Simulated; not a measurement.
Computed with an electronic-structure code.

A structure relaxed at PBE0-D4/def2-TZVP, charge 0, multiplicity 1:

Cartesian coordinates in Å:
```
C 1.617 0.383 1.210
C 0.512 -0.350 0.496
O -0.198 0.604 -0.303
Sn -1.689 0.053 -1.372
F -3.081 -0.701 -0.339
F -2.393 1.534 -2.297
F -1.218 -1.259 -2.650
H 1.207 1.166 1.850
H 2.184 -0.314 1.832
H 2.300 0.842 0.492
H -0.167 -0.817 1.220
H 0.926 -1.141 -0.139
```

**Question.** Give its formula and SMILES.

**Answer.** C2H5F3OSn, `CC[O][Sn]([F])([F])[F]`.

**Question.** Point group (tolerance 0.08 Å, 0.16 Å for H)?

**Answer.** Cs.

**Question.** Summarise the bond lengths by kind.

**Answer.** 1 × C–C 1.506 Å; 5 × C–H 1.091 to 1.096 Å; 1 × C–O 1.433 Å; 1 × O–Sn 1.916 Å; 3 × F–Sn 1.882 to 1.891 Å.

Wall-clock times of runs on this molecule (12 atoms): PBE0-D4/def2-TZVP relaxation, 60 s; PBE0-D4/def2-TZVP vibrational analysis, 6.8 min. They ran on 4 threads of Arm Neoverse V1. The hosts were shared, and the program was a development build.
